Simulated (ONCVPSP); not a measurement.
## How hard is this astatine ONCV potential?

| Property | Result |
| --- | --- |
| Element | astatine |
| Generator | ONCVPSP 4.0.1 |
| Type | optimised norm-conserving Vanderbilt (ONCV) |
| Functional | PBE |
| Relativity | scalar-relativistic |
| Frozen core | [Kr] 4d10 4f14 |
| Valence charge | 25 |
| Reference configuration | 5s2 5p6 5d10 6s2 6p5 |
| Partial waves | 5s+6s: rc 1.30 bohr, ncon 5, nbas 9, qcut 9.9 1/bohr, 2 projectors; 5p+6p: rc 1.50 bohr, ncon 4, nbas 7, qcut 7.9 1/bohr, 2 projectors; 5d: rc 1.30 bohr, ncon 4, nbas 8, qcut 10.8 1/bohr, 1 projector |
| Local potential | polynomial inside 0.80 bohr (lpopt 5, dvloc0 3 Ha) |
| Core correction | none |

Question: For each optimised wave give the share of its norm inside rc, the residual kinetic energy above qcut (Ha) and the cutoffs (Ha) for errors of 10, 1, 0.1 and 0.01 mHa per electron.

Answer:

```csv
wave,norm inside rc,residual KE,10 mHa,1 mHa,0.1 mHa,0.01 mHa
5s,0.967,6.1e-05,34.4,41.3,47.9,125.7
6s,0.127,5.9e-05,32.5,40.8,47.7,94.7
5p,0.966,3.1e-06,17.5,21.4,24.7,27.4
6p,0.081,4.5e-05,14.3,18.4,23.4,73.0
5d,0.716,1.4e-06,24.0,29.2,34.5,50.9
```

The occupied waves need 41 Ha and 48 Ha for 1 and 0.1 mHa. Note: ghosts flagged at negative energy: s at -58.9 eV; GHOST(+) flagged for p at 202.8 eV. A true bound ghost makes a file unfit for plane-wave use.

The ONCVPSP run behind this took 4 s of wall time on one thread (processor not recorded).
